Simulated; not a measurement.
Breaking the Ge2–H3 bond in BGeH5 (SMILES [BH2][GeH3]) (multiplicity 1 held, fragments rigid). Energies count from the point at 1.540 Å.
Geometry at that point (charge 0, multiplicity 1):
```xyz
7

B     -1.68448    -0.08981    -0.38806
Ge     0.32433     0.01333     0.07253
H      1.16136    -1.18219    -0.41786
H      0.93481     1.29603    -0.53232
H      0.50580     0.12015     1.60208
H     -2.40523     0.79344    -0.04632
H     -2.15298    -1.00476    -0.98629
```

R- and RO- levels are restricted; in cc, def2 and unpolarised 6-31G sets they are followed outwards from rest. Active spaces are followed from a long bond inwards. Curves can end on different states.

Correlated levels freeze the cores. Filled d and f shells under p-block atoms count as core.

The values were computed with an electronic-structure code (Gaussian basis) for Hartree–Fock, density functionals and correlated methods. Each number belongs to the level named beside it.

R-PBE/cc-pVTZ gives 4.805 eV for the energy at R = 4.927 Å.

Q: How do the other levels lie against it? Give each less PBE: R-r2SCAN/cc-pVTZ, R-wB97X-V/cc-pVTZ, R-MP2/cc-pVTZ, R-CCSD(T)/cc-pVTZ, SC-NEVPT2 on CASSCF(2,2)/cc-pVTZ, FIC-MRCISD+Q on CASSCF(2,2)/cc-pVTZ.

A: R-r2SCAN/cc-pVTZ 0.390; R-wB97X-V/cc-pVTZ 1.745; R-MP2/cc-pVTZ 0.458; R-CCSD(T)/cc-pVTZ -1.579; SC-NEVPT2 on CASSCF(2,2)/cc-pVTZ -1.161; FIC-MRCISD+Q on CASSCF(2,2)/cc-pVTZ -1.014 eV. 3 of 6 lie above PBE; the widest gap is to R-wB97X-V/cc-pVTZ. Restricted coupled cluster ends too high or turns over on the last points of a bond-breaking curve, so the R-CCSD(T) value here, below both multireference levels, is a failure of the method and not the bond's true energy.

Doubts at one or more of the structures used: a restricted determinant that unrestricted orbitals would lower (R-PBE/cc-pVTZ, R-r2SCAN/cc-pVTZ, R-wB97X-V/cc-pVTZ, R-MP2/cc-pVTZ, R-CCSD(T)/cc-pVTZ); other coupled-cluster roots lie near (R-CCSD(T)/cc-pVTZ); T1 above 0.05 (R-CCSD(T)/cc-pVTZ).

The program is an electronic-structure code.
